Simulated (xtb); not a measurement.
Someone meant to run xtb with GFN2-xTB on hexafluorodisiloxane (F6OSi2), singlet, geometry from GFN2-xTB.

Here is a job for xtb.
```
$ xtb mol.xyz --gfn 2 --chrg 0 --uhf 0 --json

# file mol.xyz
9
F     2.21885290    0.19334445   -1.14768293
Si    1.49242503    0.32186169    0.23964350
F     2.33834457   -0.41456129    1.33748724
F     1.39842636    1.84874384    0.60070824
O     0.05739792   -0.36176336    0.18858272
Si   -1.48267425   -0.38331814   -0.20760702
F    -1.71986274    0.17718168   -1.65679789
F    -2.32640504    0.48452724    0.79431689
F    -1.97554429   -1.87206957   -0.14549515
```

It wrote (shortened):

```
########################################################################
[ERROR] Program stopped due to fatal error
-2- reading geometry input 'mol.xyz' failed
-1- Error: Atom number missmatch in xyz file
 --> mol.xyz:1:1
  |
1 | 9
  | ^ found 8 atoms in input
  |
########################################################################
```

Q: Why isn't this the intended calculation, and what should change?

A: The XYZ file lacks its comment line. The program stops before any SCF cycle: `-1- Error: Atom number missmatch in xyz file`. Mend: add the second line.
```diff
 9
+
```
The mended run converges to -36.39805 Eh.
